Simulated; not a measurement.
The numbers below are computed, except where a source is named.
Effect of the nuclear size on the rutherfordium ion Rf6+, [Rn] 5f12. Code: a radial shooting solver on a logarithmic mesh with Libxc functionals. Model: Dirac Kohn-Sham, LDA (Slater exchange, Perdew-Wang correlation), spin-unpolarised, spherical densities, finite nucleus; open shells are shared between the two j in proportion to 2j + 1; Fermi nuclear charge, rms radius 5.95 fm. The rms radius is varied about that value; shifts are against it.

rms radius (fm)  total energy shift (eV)  density at nucleus (e/bohr^3)  1s1/2 shift (meV)  2s1/2 shift (meV)  5p1/2 shift (meV)  6s1/2 shift (meV)  6p1/2 shift (meV)  5f7/2 shift (meV)  7s1/2 (empty) shift (meV)
5.1912                              -287                      1.899e+07            -106000             -20500              -45.8              -86.8              -7.64               8.65                      -20.9
5.602                               -133                      1.792e+07             -49400              -9540              -21.4              -40.3              -3.56               4.02                      -9.73
5.9532                                 0                      1.711e+07              0.000              0.000              0.000              0.000              0.000              0.000                      0.000
6.2628                               119                      1.646e+07              44100               8520               19.1               36.0               3.19              -3.60                       8.69
7.3165                               535                      1.461e+07             198000              38200               86.4                161               14.4              -16.1                       39.0

Slopes of the eigenvalues against <r^2> in GHz/fm^2, as finite differences over the two radii next to the reference (eigenvalue slopes, not the field-shift constants of lines): 1s1/2 2880000, 2s1/2 557000, 5p1/2 1250, 6s1/2 2350, 6p1/2 208, 5f7/2 -235, 7s1/2 (empty) 568.

Timing: 5 timed runs behind this needed 0.26 s of wall time each, on one thread (processor not recorded).
